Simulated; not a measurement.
Reaction (hydrogenolysis of a Ga–F bond): `[F][GaH][CH2]S` + H₂ → `S[CH2][GaH2]` + H–F

Calculated with an electronic-structure code (gas phase, PBE0-D4/def2-TZVP geometries, no zero-point term in ΔE). CBS: MP2 limit from def2 TZ/QZ plus the TZ coupled-cluster correction, frozen cores. This one scheme is used for every species. DFT in def2-TZVPP. B3LYP here is the variant with VWN-RPA as its local correlation; programs differ in this. HSE06 is defined as in plane-wave codes. For Ga outer-core shells are correlated without core-valence functions, which leaves a few kJ/mol of doubt a bond. Scalar relativity is left out up to krypton. Each species was taken in one conformer, which may not be the lowest. Close contacts that the SMILES don't draw, and that count in the energies: S···Ga 2.77 Å in `[F][GaH][CH2]S`; Ga···S 2.62 Å in `S[CH2][GaH2]`.

`[F][GaH][CH2]S`:

Z-matrix (Å, degrees):
```
Ga
C 1 1.953
S 1 2.771 2 41.3
F 1 1.763 2 113.5 3 -97.4
H 1 1.554 2 129.7 3 74.7
H 2 1.089 1 111.6 3 108.5
H 2 1.087 1 122.2 3 -118.5
H 3 1.344 1 83.6 2 107.1
```

H₂:

Z-matrix (Å, degrees):
```
H
H 1 0.746
```

`S[CH2][GaH2]`:

Cartesian coordinates in Å:
```
S -0.534 0.982 1.156
C 0.790 -0.129 0.519
Ga -0.505 -0.691 -0.860
H -0.385 1.961 0.249
H 0.977 -0.848 1.315
H 1.692 0.436 0.302
H -0.618 0.208 -2.137
H -1.418 -1.919 -0.545
```

H–F:

```xyz
2

F    -0.136   -0.394    0.195
H     0.136    0.394   -0.195
```

CCSD(T)/CBS gives +70.7 kJ/mol.

**Question.** Another level gave +68.4 kJ/mol. Which?
A. B3LYP/def2-TZVPP
B. HSE06-D4/def2-TZVPP
C. BLYP/def2-TZVPP
D. PBE/def2-TZVPP

**Answer.** B. HSE06-D4 68.4, BLYP 85.6, B3LYP 80.0, PBE 73.5 kJ/mol.

**Question.** What do rigid-rotor, harmonic-oscillator terms from PBE0-D4/def2-TZVP frequencies (298.15 K, 1 bar) make of the CCSD(T)/CBS value? (An estimate is asked.)

**Answer.** The calculation gave: ΔZPE = +10.5 kJ/mol, ΔH = +78.4 kJ/mol, ΔS = 12 J/(mol·K), ΔG = +75.0 kJ/mol.

Largest T1 diagnostic among the species: 0.013.

From r2SCAN to r2SCAN0 (25 % exact exchange), in def2-TZVPP and without D4, ΔE moves by −6.6 kJ/mol. Leaving LDA and LC-ωPBE aside and taking each functional with its dispersion term where it has one, the values, not all of them listed here, spread over 17.9 kJ/mol, from HSE06-D4 to BLYP-D4. LDA lies −10.7 kJ/mol from PBE without D4. At CCSD(T), def2-SVP lies +14.6 kJ/mol from the extrapolated value and def2-TZVPP +2.5 kJ/mol.

CCSD(T)/CBS has its own doubt, a few kJ/mol and more with outer-core shells, so smaller differences from it don't rank the levels.

Wall-clock times of runs on species here (2 to 8 atoms): BLYP-D4/def2-TZVPP single point (4 runs), 0.1 to 2.1 s each; PBE0-D4/def2-TZVPP single point (4 runs), 0.05 to 3.3 s each; CCSD(T)/def2-SVP single point (4 runs), 0.1 to 4.2 s each; PBE0-D4/def2-TZVP relaxation (4 runs), 0.15 to 67 s each; CCSD(T)/def2-TZVPP single point (4 runs), 0.1 to 84 s each; PBE0-D4/def2-TZVP vibrational analysis (4 runs), 0.15 to 93 s each. They ran on 2 to 4 threads of Arm Neoverse V1 or Arm Neoverse V2 (where recorded). Some hosts were shared, so the times are rough. The program was a development build.
